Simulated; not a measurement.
Mt86+, 23 electrons, occupied as [Ar] 3d5 (the NIST ground configuration).

Calculated with a radial shooting solver on a logarithmic mesh with Libxc functionals: Dirac Kohn-Sham, PBE, spin-unpolarised, spherical densities, finite nucleus; open shells fill j = l - 1/2 first; Fermi nuclear charge, rms radius 6.02 fm (estimated from 0.836 A^(1/3) + 0.57 fm).

Energy parts (eV):
| part | energy |
|---|---|
| total | -948206.08 |
| kinetic | 1391700.30 |
| electron-nucleus | -2426789.43 |
| Hartree | 96995.29 |
| exchange-correlation | -10112.24 |

Orbitals (lengths in bohr, moments of r in powers of bohr; r(max) is where P^2 peaks; r(90%) holds 90 % of the orbital's charge):
\begin{tabular}{lrrrrrrr}
orbital & occ. & eigenvalue (eV) & <1/r> & r(90%) & r(max) & <r^2> & small-component weight \\ \hline
1s1/2 & 2 & -185393.3 & 173.7 & 0.0196 & 0.005676 & 0.0001551 & 1.92e-01 \\
2s1/2 & 2 & -43054.23 & 46.27 & 0.0681 & 0.03644 & 0.002194 & 4.74e-02 \\
2p1/2 & 2 & -42161.02 & 46.69 & 0.0576 & 0.02418 & 0.001428 & 4.79e-02 \\
2p3/2 & 4 & -32776.44 & 27.99 & 0.0744 & 0.03558 & 0.002550 & 3.70e-02 \\
3s1/2 & 2 & -16252.00 & 16.98 & 0.161 & 0.1027 & 0.01361 & 1.77e-02 \\
3p1/2 & 2 & -15868.43 & 16.99 & 0.153 & 0.09340 & 0.01184 & 1.77e-02 \\
3p3/2 & 4 & -13419.41 & 11.93 & 0.180 & 0.1141 & 0.01686 & 1.47e-02 \\
3d3/2 & 4 & -12884.01 & 11.77 & 0.157 & 0.08574 & 0.01213 & 1.44e-02 \\
3d5/2 & 1 & -12430.47 & 10.97 & 0.164 & 0.09083 & 0.01338 & 1.38e-02 \\
\end{tabular}

The highest occupied level is 3d5/2 at -12430.5 eV. The electron density at the nucleus is 2.64e+07 e/bohr^3.

Time and hardware: the run behind this took 0.09 s of wall time on one thread (processor not recorded).
